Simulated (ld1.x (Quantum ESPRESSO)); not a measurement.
Al: excitation energies, all-electron against TM

ld1.x (Quantum ESPRESSO) 7.5 input, shortened:

```
&input
   title='Al', zed=13., rel=1, dft='PBE', iswitch=3,
   config='[Ne] 3s2 3p0.5 3d-2'
 /
 &inputp
   pseudotype=2, tm=.true., lloc=-1, rcloc=1.95,
   nlcc=.true., new_core_ps=.true., rcore=1.25
 /
3
3S  1  0   2.00   0.00  1.50  1.50  0.0
3P  2  1   0.50   0.00  2.20  2.20  0.0
3D  3  2  -2.00  -0.10  2.35  2.35  0.0
 &test
   configts(1)='3s2 3p0.5'
 /
```

Energies are relative to the spin-unpolarised reference configuration 3s2 3p0.5; without spin polarisation the order of configurations can differ from experiment.

| valence configuration | charge | ΔE all-electron (eV) | error AE − PS (meV) |
| --- | --- | --- | --- |
| 3s2 3p1 | 0 | -2.086 | +0.5 |
| 3s2 3p0 | +1 | 3.676 | +0.7 |
| 3s1 3p0 | +2 | 22.901 | +13 |
| 3s1 3p2 | 0 | 3.054 | -4.0 |
| 3s0 3p3 | 0 | 8.365 | -15 |
| 3s1 3p1 | +1 | 9.486 | -0.1 |
| 3s2 3p1.3 | -0.3 | -2.660 | +0.8 |

Levels in the configuration 3s2 3p0:

```tsv
level	all-electron (eV)	pseudo (eV)
3s	-14.810	-14.803
```

The calculation behind this took 1.1 s on one thread (processor not recorded).
